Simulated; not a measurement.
The gradient vanishes at this geometry of SiF2(OH)2 (point group Cs).

```xyz
7

Si     0.1350     0.0000     0.3581
F      0.1081     0.0000     1.9307
F      1.6415     0.0000    -0.1468
O     -0.5895     1.3710    -0.1124
H     -0.3528     1.7595    -0.9586
O     -0.5895    -1.3710    -0.1124
H     -0.3528    -1.7595    -0.9586
```
Charge 0, spin multiplicity 1.

**Question.** A frequency calculation with frozen-core MP2/def2-TZVP, restricted follows. What does it show?

**Answer.** First-order saddle, 221i cm⁻¹. Vibrational wavenumbers (cm⁻¹): 221i, 168, 251, 298, 361, 385 (the lowest ones). The lowest imaginary mode moves mainly H7, H5. Stepping along it and relaxing lowers the energy by 1.69 kcal/mol: the bonds are kept, in a shape that is tetrahedral (that point against this one: another conformation, H–O–Si–O torsions 38/167° against 89°), and the point group is then C1 (minimum).
